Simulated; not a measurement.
Th V, 86 electrons, occupied as [Rn].

All-electron calculation, non-relativistic Kohn-Sham, BP86, spin-polarised, spherical densities, point nucleus; relativity is left out, which matters for an element this heavy. Program: a radial shooting solver on a logarithmic mesh with Libxc functionals.

Energy parts (hartree):
| part | energy |
|---|---|
| total | -24363.5225 |
| kinetic | 24358.4324 |
| electron-nucleus | -57679.7135 |
| Hartree | 9378.7080 |
| exchange-correlation | -420.9494 |

Orbitals (lengths in bohr, moments of r in powers of bohr; <r^-3> diverges for s and p1/2; r(max) is where P^2 peaks; r(90%) holds 90 % of the orbital's charge):
orbital  occ.  eigenvalue (hartree)  r(90%)   r(max)      <r>  <r^-3>
1s          2             -3528.151  0.0299  0.01116  0.01680       -
2s          2             -609.9052   0.108  0.06041  0.07039       -
2p          6             -589.6307  0.0957  0.04676  0.05938   26270
3s          2             -153.3765   0.256   0.1635   0.1756       -
3p          6             -143.5125   0.248   0.1533   0.1666    5912
3d         10             -125.0775   0.223   0.1196   0.1445    1072
4s          2             -39.08260   0.536   0.3579   0.3765       -
4p          6             -34.57392   0.542   0.3548   0.3765    1504
4d         10             -26.18140   0.552   0.3428   0.3739   249.2
4f         14             -14.60520   0.563   0.2929   0.3637   62.81
5s          2              -9.50323    1.11   0.7430   0.7846       -
5p          6              -7.79325    1.17   0.7679   0.8204   347.8
5d         10              -4.82754    1.33   0.8319   0.9193   47.37
6s          2              -2.49193    2.38    1.578    1.694       -
6p          6              -1.98629    2.63    1.715    1.861   64.71
5f          0              -1.56903    2.06    1.056    1.324   6.008
7s          0              -0.96527    4.79    3.264    3.424       -

The highest occupied level is 6p at -54.050 eV. For comparison, the ionisation energy in NIST's Atomic Spectra Database is 58 eV (theoretical). In exact Kohn-Sham theory the highest level is minus the ionisation energy, but local and semilocal functionals leave it too shallow, through self-interaction and a potential that decays too fast; potentials with the right tail come closer.

Timing: the run behind this took 0.26 s of wall time on one thread (processor not recorded).
